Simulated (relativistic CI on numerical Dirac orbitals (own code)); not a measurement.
## Sensitivity of the levels of Db XCI to α and to the nuclear radius

Method of calculation: Dirac-Coulomb-Breit CI, separate exchange-only KLI orbitals for each configuration, derivatives by finite differences, unscaled Slater integrals, QED left out (own radial code, finite nucleus).

CI space (outside the closed core [Ne]): 3s2.3p3, 3s2.3p2.3d, 3s.3p4, 3s2.3p.3d2, 3p5, 3s.3p3.3d, 3p3.3d2, 3s.3p2.3d2. Levels of other configurations are missing.

With x = (α/α₀)² − 1 an excitation energy changes as ω = ω₀ + qx; K = 2q/ω₀ is the relative enhancement. Terms are leading LS components, so labels can repeat. The field-shift factor is F = δν/δ⟨r²⟩ for the transition from the lowest level.

Lowest level 3s2.3p3 2P°_3/2.

```tsv
Level	ω₀ (cm⁻¹)	q (cm⁻¹)	F (GHz/fm²)
3s2.3p2.3d 2D_3/2	2964409	334100	451
3s2.3p2.3d 2D_5/2	6410950	3.79e+06	965
3s2.3p3 4S°_3/2	16580381	2.701e+07	-30900
3s2.3p3 2D°_5/2	16708627	2.697e+07	-31000
3s2.3p3 2P°_1/2	16914715	2.701e+07	-30900
3s.3p4 4P_5/2	19237103	2.786e+07	-159000
3s2.3p2.3d 4F_3/2	19419207	2.744e+07	-63300
3s2.3p2.3d 4F_5/2	19479532	2.73e+07	-37900
3s2.3p2.3d 4D_1/2	19511374	2.735e+07	-43500
3s2.3p2.3d 2D_3/2	19606514	2.749e+07	-76900
3s.3p4 2S_1/2	19611994	2.773e+07	-121000
3s2.3p2.3d 2G_7/2	19614483	2.723e+07	-30300
3s2.3p2.3d 2D_5/2	20066186	2.747e+07	-39300
```

At this charge energies of transitions that change n are usually good to better than 1 %, and those within a shell (Δn = 0) to a few per cent.

Question: Which transition from the lowest level has the largest |K|?

Answer: 3s2.3p3 4S°_3/2 at 16580381 cm⁻¹, K = 3.26.
